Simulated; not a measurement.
`NC(=O)CCl` and `N[C](=O)[GeH2][Cl]` differ in one atom or group.

PBE0-D4/def2-TZVP geometries, multiplicity 1. Each molecule was computed in one conformer, which needn't be the lowest.

Scalar relativity is left out up to krypton.

| property | `NC(=O)CCl` |
| --- | --- |
| HOMO energy (B3LYP/def2-TZVPP) / eV | -7.43 |
| size of the dipole moment (ωB97M-V/def2-TZVPP) / D | 2.26 |
| HOMO–LUMO gap (PBE/def2-TZVPP) / eV | 5.39 |
| size of the dipole moment (B3LYP/def2-TZVPP) / D | 2.23 |
| HOMO energy (PBE0/def2-TZVPP) / eV | -7.68 |
| HOMO energy (ωB97M-V/def2-TZVPP) / eV | -10.06 |

**Question.** What does the change do to each property? (Estimate.)

**Answer.** The calculation gave: 
| property | `N[C](=O)[GeH2][Cl]` | shift |
| --- | --- | --- |
| HOMO energy (B3LYP/def2-TZVPP) / eV | -7.14 | 0.29 |
| size of the dipole moment (ωB97M-V/def2-TZVPP) / D | 1.69 | -0.57 |
| HOMO–LUMO gap (PBE/def2-TZVPP) / eV | 4.58 | -0.81 |
| size of the dipole moment (B3LYP/def2-TZVPP) / D | 1.72 | -0.51 |
| HOMO energy (PBE0/def2-TZVPP) / eV | -7.36 | 0.32 |
| HOMO energy (ωB97M-V/def2-TZVPP) / eV | -9.61 | 0.45 |

With PBE0 the HOMO rises by 0.32 eV and the LUMO falls by 0.77 eV, so the gap narrows by about 1.09 eV. PBE moves the HOMO by 0.13 eV and ωB97M-V by 0.45 eV. Dipoles are sizes alone; their direction can turn.

B3LYP here is the variant with VWN-RPA as its local correlation; programs differ in this.

Positive LUMOs are unbound, so they and the gaps depend on the basis.

Wall-clock times of runs on species here (9 atoms): PBE0-D4/def2-TZVPP single point (2 runs), 3.5 to 4.4 s each on 2 to 4 threads; B97M-V/def2-TZVPP single point, 15 s on 2 threads; PBE0-D4/def2-TZVP relaxation (2 runs), 36 to 42 s each on 2 to 4 threads; PBE0-D4/def2-TZVP vibrational analysis, 3.4 min on 2 threads. The processor was Arm Neoverse V1. The hosts were shared with other jobs. The program was a development build.
